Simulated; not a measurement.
Question: These are the eigenvalues of the occupied orbitals of an atom or ion with whole-number occupations (hartree). Calculated with a radial shooting solver on a logarithmic mesh with Libxc functionals: Dirac Kohn-Sham, exchange-only LDA, spin-unpolarised, spherical densities, finite nucleus; Fermi nuclear charge, rms radius of each element as measured or else 0.836 A^(1/3) + 0.57 fm.

orbital  eigenvalue
1s1/2     -4360.599
2s1/2     -818.2029
2p1/2     -790.3842
2p3/2     -642.1224
3s1/2     -207.5640
3p1/2     -194.6708
3p3/2     -160.4206
3d3/2     -139.6579
3d5/2     -132.7418
4s1/2     -53.49663
4p1/2     -47.62872
4p3/2     -38.64220
4d3/2     -29.20422
4d5/2     -27.55592
4f5/2     -15.13201
4f7/2     -14.69848
5s1/2     -12.28282
5p1/2      -9.97451
5p3/2      -7.80968
5d3/2      -4.41514
5d5/2      -4.09500
6s1/2      -2.28033
6p1/2      -1.61334
6p3/2      -1.26352
5f5/2      -0.61141
7s1/2      -0.55681

Which element is it, and in what charge state? The configuration may be excited. Open shells, if any, fill j = l - 1/2 first.

Answer: Z = 93, neptunium, charge +2: Np2+ in [Hg] 5f5 6p5 7s1. The list shows which subshells hold electrons but not how many an open one holds; the 1s level, -4360.6 hartree, gives Z - s = 93.4 by -(Z - s)^2/2, which with screening and relativity narrows Z to a few neighbours, and the depths of the outer levels then fix element, charge and occupations together.

Cost: the calculation behind this needed 0.29 s of wall time on one thread of Intel Xeon Platinum 8488C. The host was shared with other jobs, which can slow a run.
